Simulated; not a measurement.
The mendelevium ion Md62+, configuration [Kr] 4d3.

Calculated with a radial shooting solver on a logarithmic mesh with Libxc functionals: non-relativistic Kohn-Sham, LDA (Slater exchange, Perdew-Wang correlation), spin-unpolarised, spherical densities, point nucleus; relativity is left out, which matters for an element this heavy.

Energy parts (eV):
part                       energy
total                  -785627.34
kinetic                 785519.13
electron-nucleus      -1702531.26
Hartree                 140742.39
exchange-correlation     -9357.61

Orbitals (lengths in bohr, moments of r in powers of bohr; <r^-3> diverges for s and p1/2):
orbital  occ.  eigenvalue (eV)      <r^2>  <1/r>  <r^-3>
1s          2        -125506.2  0.0002992  100.4       -
2s          2        -25152.16   0.004550  23.93       -
2p          6        -24531.03   0.003331  23.98   37710
3s          2        -9038.457    0.02614  9.681       -
3p          6        -8741.657    0.02365  9.645    9048
3d         10        -8197.027    0.01764  9.577    1659
4s          2        -4449.549    0.09589  4.964       -
4p          6        -4311.514    0.09304  4.921    3126
4d          3        -4066.632    0.08506  4.831   558.1

The highest occupied level is 4d at -4066.6 eV. The density falls to 0.001 e/bohr^3 at r = 0.77 bohr. For comparison, the ionisation energy in NIST's Atomic Spectra Database is 4194 eV (theoretical). In exact Kohn-Sham theory the highest level is minus the ionisation energy, but local and semilocal functionals leave it too shallow, through self-interaction and a potential that decays too fast; potentials with the right tail come closer. The electron density at the nucleus is 7.458e+05 e/bohr^3.

Beside tabulated values, note that spin-unpolarised runs miss the spin-polarisation part of the exchange energy of open shells.

The calculation behind this needed 0.07 s of wall time on one thread (processor not recorded).
